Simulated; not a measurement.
Consider the isomerisation: `[BH2][GeH]1[CH2][O]1` → `B1[CH2][GeH2][O]1`.

Isolated molecules relaxed with PBE0-D4/def2-TZVP; ΔE leaves out vibrations. CBS: MP2 limit from def2 TZ/QZ plus the TZ coupled-cluster correction, frozen cores. Functionals use def2-TZVPP. B3LYP here is the variant with VWN-RPA as its local correlation; programs differ in this. For Ge outer-core shells are correlated without core-valence functions, which leaves a few kJ/mol of doubt a bond. Scalar relativity is left out up to krypton.

```tsv
level	ΔE (kJ/mol)
LDA (SPW92)	-311.0
r2SCAN0-D4	-323.9
PBE	-291.8
revPBE	-284.9
BLYP	-286.8
B3LYP	-307.1
MP2/def2-SVP	-349.2
CCSD(T)/def2-TZVPP	-321.9
```

Q: What does CCSD(T)/CBS give? (Best estimate.)

A: Computed: -316.4 kJ/mol. The listed levels differ from it by 5.4, -7.5, 24.6, 31.5, 29.6, 9.3, -32.8, -5.5 kJ/mol.

Q: What do rigid-rotor, harmonic-oscillator terms from PBE0-D4/def2-TZVP frequencies (298.15 K, 1 bar) make of the CCSD(T)/CBS value? (Best estimate.)

A: The calculation gave: ΔZPE = +2.5 kJ/mol, ΔH = -316.2 kJ/mol, ΔS = -17 J/(mol·K), ΔG = -311.1 kJ/mol.

Largest T1 diagnostic among the species: 0.018.

At CCSD(T), def2-SVP lies −19.8 kJ/mol from the extrapolated value and def2-TZVPP −5.5 kJ/mol. From r2SCAN to r2SCAN0 (25 % exact exchange), in def2-TZVPP and without D4, ΔE moves by −16.5 kJ/mol.

CCSD(T)/CBS has its own doubt, a few kJ/mol and more with outer-core shells, so smaller differences from it don't rank the levels.

Wall-clock times of runs on species here (9 atoms): PBE0-D4/def2-TZVPP single point (2 runs), 3.9 to 4.2 s each; CCSD(T)/def2-SVP single point (2 runs), 7.5 to 9.5 s each; PBE0-D4/def2-TZVP relaxation (2 runs), 30 to 62 s each; PBE0-D4/def2-TZVP vibrational analysis (2 runs), 2.7 to 3 min each. They ran on 2 threads of Arm Neoverse V1. The hosts were shared with other jobs. The program was a development build.
